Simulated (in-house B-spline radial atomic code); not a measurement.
Whole-atom quantities along the 88-electron series, configuration 1s2 2s2 2p6 3s2 3p6 3d10 4s2 4p6 4d10 4f14 5s2 5p6 5d10 5f5/2(6) 6s2 6p1/2(2). Breit and QED terms are first order and not part of the total energy; the density at the nucleus is averaged over the nuclear charge. Computed with a radial B-spline atomic code at the basis-set limit: Dirac-Hartree-Fock, jj configuration that fills j = l - 1/2 first, finite nuclei.

| ion | Z | E/Z² (Eh) | Σ<r²> (bohr²) | n(0)/Z³ (bohr⁻³) | Lamb diamagnetic shielding (ppm) | repulsion over attraction | Breit energy (eV) | self-energy (eV) | vacuum polarisation (eV) |
| --- | --- | --- | --- | --- | --- | --- | --- | --- | --- |
| Bk9+ | 97 | -3.4185 | 29.315 | 8.974 | 15315 | 0.13111 | 1208.8 | 1165.3 | -298.48 |
| Cf10+ | 98 | -3.4397 | 27.509 | 9.4338 | 15603.9 | 0.12981 | 1255.72 | 1220.85 | -317.97 |
| Es11+ | 99 | -3.4611 | 25.906 | 9.9466 | 15898.4 | 0.12848 | 1304.17 | 1278.92 | -338.87 |
| Fm12+ | 100 | -3.4825 | 24.469 | 10.46 | 16198.3 | 0.12715 | 1354.17 | 1339.65 | -361.07 |
| Md13+ | 101 | -3.5042 | 23.17 | 11.042 | 16504.6 | 0.12579 | 1405.82 | 1403.25 | -384.93 |

Task: With what power of Z does the column «Σ<r²> (bohr²)» change over this range?

Result: A fit of the logarithm of its size against log Z from Z = 97 to 101 has slope -5.82. Unscreened non-relativistic hydrogenic orbitals would give -2.

Run times: 5 timed runs behind this took 1.1 to 1.7 s of wall time each (median 1.6 s), on one thread (processor not recorded).
